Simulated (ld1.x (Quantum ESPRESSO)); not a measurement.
**LDA (PZ) RRKJ dataset for americium (Am), scalar-relativistic all-electron reference.**

ld1.x (Quantum ESPRESSO) 7.5 input, shortened:

```
&input
   title='Am', zed=95., rel=1, dft='PZ', iswitch=3,
   config='[Rn] 5f7 6d0 7s2 7p0'
 /
 &inputp
   pseudotype=2, tm=.false., lloc=2,
   nlcc=.true., new_core_ps=.true., rcore=0.80
 /
4
6S  1  0   2.00   0.00  2.15  2.15  0.0
6P  2  1   6.00   0.00  2.95  2.95  0.0
5F  4  3   7.00   0.00  1.55  1.55  0.0
6D  3  2   0.00   0.00  3.90  3.90  0.0
 &test
   configts(1)='5f7 6s2 6p6 6d0 7s2 7p0'
 /
```

Occupied shells without a wave of their own: 7s. They enter only through the test configuration that unscreens the potential, and ld1.x also counts them in the model core charge.

Poles of the logarithmic derivatives, all-electron (AE) and pseudo (PS). s: poles at 0.3, 3.6 (AE) and 0.1, 2.5 (PS) Ry. p: poles at -1.7, 1.1, 4.8 (AE) and -1.7, 1.0, 4.3 (PS) Ry. d: poles at 0.2, 2.6 (AE) and 0.2, 2.6 (PS) Ry. f: poles at -0.2, 1.8, 4.8 (AE) and -0.2, 1.9 (PS) Ry. Test radius 4.27 bohr.

* Cutoffs needed: 90 Ry and 110 Ry (the cutoffs (Ry, on a coarse ladder) from which the occupation-weighted sum of valence levels, in a spherical-Bessel basis at the reference potential, stays within 10 and 1 mRy of its value at 400 Ry)
* Ghost test: no extra level below or beside the all-electron valence levels (s, p, f, d tested) (spherical-Bessel basis up to 400 Ry, 20 bohr box)
* Configuration tests: no test is counted, since the test run did not reproduce the reference configuration

The potential misses its own reference levels by up to 0.8 eV. ld1.x takes every shell without a wave as core, so the model core holds the 7s electrons as well and exchange and correlation see them twice. This cancels in the reference configuration, but the file is broken for other ones, and its errors say nothing about a proper core correction.

Cost: the run behind this took 5.4 s on one thread (processor not recorded).
